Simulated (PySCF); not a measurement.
Al(H)2(F)(SH2) (AlFH₄S), SMILES S.[F][AlH2] (of its parts, which are bonded in the computed structure), neutral, multiplicity 1. Atoms are numbered in the order given.

```xyz
7

Al     0.6132    -0.9487     0.0000
H      1.3602    -0.9880     1.3906
H      1.3602    -0.9880    -1.3906
F     -0.9712    -1.4956     0.0000
S     -0.0062     1.5555     0.0000
H     -0.9261     1.4406     0.9746
H     -0.9261     1.4406    -0.9746
```

The structure is a stationary point at B3LYP-D3(BJ)/def2-TZVP.

These are PBE0/pcSseg-2 (PySCF) values and carry that method's errors.

GIAO shieldings, no solvent; atoms alike by connectivity are averaged. δ = σ(ref) − σ: ¹H against TMS (σ = 31.54 ppm); ¹⁹F against CFCl3 (σ = 165.8 ppm); ³³S against H2S (σ = 711.3 ppm), references at their B3LYP-D3(BJ)/def2-TZVP geometries, non-relativistic.

Computed chemical shifts:
| nucleus | atoms | count | δ (ppm) |
|---|---|---|---|
| ¹H | H2, H3 | 2 | 4.60 |
| ¹H | H6, H7 | 2 | 2.74 |
| ¹⁹F | F4 | 1 | -188.5 |
| ³³S | S5 | 1 | 54.1 |
